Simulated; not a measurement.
Start from `[CH3][Zn][CH2]Cl` and change one atom or group to get `[CH3][Zn][CH2][CH2][GeH3]`.

PBE0-D4/def2-TZVP geometries, multiplicity 1. Each molecule was computed in one conformer, which needn't be the lowest.

Scalar relativity is left out up to krypton.

```csv
property,`[CH3][Zn][CH2]Cl`
HOMO–LUMO gap (PBE/def2-TZVPP) / eV,4.68
HOMO energy (PBE/def2-TZVPP) / eV,-5.86
LUMO energy (PBE0/def2-TZVPP) / eV,-0.39
HOMO–LUMO gap (ωB97M-V/def2-TZVPP) / eV,10.20
size of the dipole moment (B3LYP/def2-TZVPP) / D,2.11
LUMO energy (ωB97M-V/def2-TZVPP) / eV,0.96
```

Task: Give the same properties after the change, and the shifts. (Best estimate.)

Result: the program gave:
| property | `[CH3][Zn][CH2][CH2][GeH3]` | shift |
| --- | --- | --- |
| HOMO–LUMO gap (PBE/def2-TZVPP) / eV | 4.90 | 0.22 |
| HOMO energy (PBE/def2-TZVPP) / eV | -5.74 | 0.12 |
| LUMO energy (PBE0/def2-TZVPP) / eV | -0.10 | 0.29 |
| HOMO–LUMO gap (ωB97M-V/def2-TZVPP) / eV | 10.20 | 0.00 |
| size of the dipole moment (B3LYP/def2-TZVPP) / D | 0.92 | -1.19 |
| LUMO energy (ωB97M-V/def2-TZVPP) / eV | 1.19 | 0.23 |

With PBE0 the HOMO rises by 0.21 eV and the LUMO rises by 0.29 eV, so the gap widens by about 0.08 eV. PBE moves the HOMO by 0.12 eV and ωB97M-V by 0.24 eV. Dipoles are sizes alone; their direction can turn.

B3LYP here is the variant with VWN-RPA as its local correlation; programs differ in this.

Positive LUMOs are unbound, so they and the gaps depend on the basis.

Wall-clock times of runs on species here (9 to 15 atoms): PBE0-D4/def2-TZVPP single point (2 runs), 5.5 s each on 2 to 4 threads, plus one NVIDIA H100 GPU for one of the runs; PBE0-D4/def2-TZVP vibrational analysis, 3.3 min on one NVIDIA H100 GPU, with 2 threads. They ran on AMD EPYC 7R13 or Arm Neoverse N1. The hosts and some GPUs were shared, and the program was a development build.
